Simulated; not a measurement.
Values are calculated unless marked as measured or tabulated.
Re II, configuration [Xe] 4f14 5d5 6d1 (not the ground configuration). Level of theory: scalar-relativistic Kohn-Sham, PBE, spin-polarised, spherical densities, finite nucleus; open shells are filled with parallel spins first (spin-orbit coupling, left out, can overturn this in heavy ions); Fermi nuclear charge, rms radius 5.3698 fm (a radial shooting solver on a logarithmic mesh with Libxc functionals).

Unscreened Slater integrals over Kohn-Sham orbitals (cm^-1). They are taken over the spin-up orbitals.

\begin{tabular}{lr}
integral & value \\ \hline
F0(6d,6d) & 31767 \\
F2(6d,6d) & 17494 \\
F4(6d,6d) & 11847 \\
F0(6d,5d) & 40606 \\
F2(6d,5d) & 7200.7 \\
F4(6d,5d) & 2926.8 \\
G0(6d,5d) & 1766.6 \\
G2(6d,5d) & 2122.5 \\
G4(6d,5d) & 1679.1 \\
F0(6d,4f) & 42594 \\
F2(6d,4f) & 2373.6 \\
F4(6d,4f) & 932.34 \\
G1(6d,4f) & 694.28 \\
G3(6d,4f) & 647.82 \\
G5(6d,4f) & 516.19 \\
F0(6d,5p) & 41603 \\
F2(6d,5p) & 5142.2 \\
G1(6d,5p) & 3271.9 \\
G3(6d,5p) & 2175.0 \\
F0(5d,5d) & 111900 \\
F2(5d,5d) & 57795 \\
F4(5d,5d) & 37998 \\
F0(5d,4f) & 145420 \\
F2(5d,4f) & 32554 \\
F4(5d,4f) & 15071 \\
G1(5d,4f) & 11989 \\
G3(5d,4f) & 10550 \\
G5(5d,4f) & 8246.2 \\
F0(5d,5p) & 130070 \\
F2(5d,5p) & 62578 \\
G1(5d,5p) & 73734 \\
G3(5d,5p) & 45397 \\
F0(4f,4f) & 347060 \\
F2(4f,4f) & 168480 \\
F4(4f,4f) & 106450 \\
F6(4f,4f) & 76796 \\
F0(4f,5p) & 199880 \\
F2(4f,5p) & 63080 \\
G2(4f,5p) & 27074 \\
G4(4f,5p) & 21983 \\
F0(5p,5p) & 162960 \\
F2(5p,5p) & 87821 \\
\end{tabular}

Derived for the open shells (J is the average intra-shell exchange parameter used in DFT+U). 5d: Racah B = F2/49 - 5 F4/441 = 748.7 cm^-1, C = 35 F4/441 = 3016 cm^-1, C/B = 4.03, F4/F2 = 0.657, J = (F2 + F4)/14 = 6842 cm^-1. 6d: Racah B = F2/49 - 5 F4/441 = 222.7 cm^-1, C = 35 F4/441 = 940.2 cm^-1, C/B = 4.22, F4/F2 = 0.677, J = (F2 + F4)/14 = 2096 cm^-1.

Timing: the calculation behind this took 0.42 s of wall time on one thread (processor not recorded).
